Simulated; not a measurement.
All-electron atom: Lr2+ in [Rn] 5f14 7s1 (the NIST ground configuration).

All-electron calculation, Dirac Kohn-Sham, PBE, spin-unpolarised, spherical densities, finite nucleus; Fermi nuclear charge, rms radius 5.95 fm (estimated from 0.836 A^(1/3) + 0.57 fm). Program: a radial shooting solver on a logarithmic mesh with Libxc functionals.

Energy parts (Ry):
total: -75451.5505
kinetic: 99299.1317
electron-nucleus: -201102.2524
Hartree: 27539.5416
exchange-correlation: -1187.9715

Orbitals (lengths in bohr, moments of r in powers of bohr; <r^-3> diverges for s and p1/2; r(max) is where P^2 peaks; r(90%) holds 90 % of the orbital's charge):
1s1/2: occ. 2; eigenvalue (Ry) -11264.96; r(max) 0.006496; r(90%) 0.0215; <r> 0.01143; small-component weight 1.67e-01
2s1/2: occ. 2; eigenvalue (Ry) -2201.618; r(max) 0.04045; r(90%) 0.0753; <r> 0.04704; small-component weight 4.03e-02
2p1/2: occ. 2; eigenvalue (Ry) -2135.652; r(max) 0.02771; r(90%) 0.0643; <r> 0.03733; small-component weight 4.06e-02
2p3/2: occ. 4; eigenvalue (Ry) -1633.651; r(max) 0.03820; <r^-3> 53710; r(90%) 0.0801; <r> 0.04918; small-component weight 3.25e-02
3s1/2: occ. 2; eigenvalue (Ry) -575.7891; r(max) 0.1151; r(90%) 0.183; <r> 0.1234; small-component weight 1.40e-02
3p1/2: occ. 2; eigenvalue (Ry) -544.5929; r(max) 0.1056; r(90%) 0.175; <r> 0.1149; small-component weight 1.41e-02
3p3/2: occ. 4; eigenvalue (Ry) -425.5692; r(max) 0.1261; <r^-3> 14020; r(90%) 0.204; <r> 0.1361; small-component weight 1.16e-02
3d3/2: occ. 4; eigenvalue (Ry) -376.5840; r(max) 0.09607; <r^-3> 2523; r(90%) 0.181; <r> 0.1165; small-component weight 1.15e-02
3d5/2: occ. 6; eigenvalue (Ry) -354.2754; r(max) 0.1013; <r^-3> 1801; r(90%) 0.189; <r> 0.1225; small-component weight 1.10e-02
4s1/2: occ. 2; eigenvalue (Ry) -156.7374; r(max) 0.2550; r(90%) 0.381; <r> 0.2656; small-component weight 5.32e-03
4p1/2: occ. 2; eigenvalue (Ry) -141.9877; r(max) 0.2498; r(90%) 0.380; <r> 0.2620; small-component weight 5.23e-03
4p3/2: occ. 4; eigenvalue (Ry) -109.2522; r(max) 0.2882; <r^-3> 3936; r(90%) 0.435; <r> 0.3018; small-component weight 4.30e-03
4d3/2: occ. 4; eigenvalue (Ry) -86.05999; r(max) 0.2746; <r^-3> 681.2; r(90%) 0.435; <r> 0.2947; small-component weight 4.08e-03
4d5/2: occ. 6; eigenvalue (Ry) -80.35588; r(max) 0.2850; <r^-3> 470.8; r(90%) 0.451; <r> 0.3059; small-component weight 3.87e-03
4f5/2: occ. 6; eigenvalue (Ry) -49.79792; r(max) 0.2364; <r^-3> 123.9; r(90%) 0.440; <r> 0.2873; small-component weight 3.53e-03
4f7/2: occ. 8; eigenvalue (Ry) -48.18575; r(max) 0.2409; <r^-3> 114.0; r(90%) 0.447; <r> 0.2926; small-component weight 3.44e-03
5s1/2: occ. 2; eigenvalue (Ry) -37.54353; r(max) 0.5157; r(90%) 0.756; <r> 0.5361; small-component weight 1.89e-03
5p1/2: occ. 2; eigenvalue (Ry) -31.31400; r(max) 0.5244; r(90%) 0.781; <r> 0.5500; small-component weight 1.78e-03
5p3/2: occ. 4; eigenvalue (Ry) -22.62289; r(max) 0.5998; <r^-3> 1037; r(90%) 0.899; <r> 0.6330; small-component weight 1.42e-03
5d3/2: occ. 4; eigenvalue (Ry) -13.52313; r(max) 0.6308; <r^-3> 155.5; r(90%) 0.996; <r> 0.6869; small-component weight 1.19e-03
5d5/2: occ. 6; eigenvalue (Ry) -12.25131; r(max) 0.6540; <r^-3> 105.1; r(90%) 1.04; <r> 0.7148; small-component weight 1.11e-03
6s1/2: occ. 2; eigenvalue (Ry) -6.36389; r(max) 1.074; r(90%) 1.67; <r> 1.176; small-component weight 4.62e-04
6p1/2: occ. 2; eigenvalue (Ry) -4.46014; r(max) 1.157; r(90%) 1.87; <r> 1.299; small-component weight 3.75e-04
6p3/2: occ. 4; eigenvalue (Ry) -3.09541; r(max) 1.377; <r^-3> 148.9; r(90%) 2.28; <r> 1.573; small-component weight 2.52e-04
5f5/2: occ. 6; eigenvalue (Ry) -2.16123; r(max) 0.7559; <r^-3> 15.83; r(90%) 1.54; <r> 0.9724; small-component weight 6.39e-04
5f7/2: occ. 8; eigenvalue (Ry) -1.96571; r(max) 0.7724; <r^-3> 14.04; r(90%) 1.60; <r> 1.006; small-component weight 6.05e-04
7s1/2: occ. 1; eigenvalue (Ry) -1.33849; r(max) 2.673; r(90%) 4.29; <r> 2.998; small-component weight 6.93e-05

The highest occupied level is 7s1/2 at -18.211 eV. For comparison, the ionisation energy in NIST's Atomic Spectra Database is 21.80 eV (theoretical). In exact Kohn-Sham theory the highest level is minus the ionisation energy, but local and semilocal functionals leave it too shallow, through self-interaction and a potential that decays too fast; potentials with the right tail come closer. Summed over all electrons, <r^2> = 57.04 bohr^2, which gives a Langevin (diamagnetic) susceptibility term of -45.2 x 10^-6 cm^3/mol. The electron density at the nucleus is 1.574e+07 e/bohr^3.

Beside tabulated values, note that spin-unpolarised runs miss the spin-polarisation part of the exchange energy of open shells.

The calculation behind this took 0.26 s on one thread (processor not recorded).
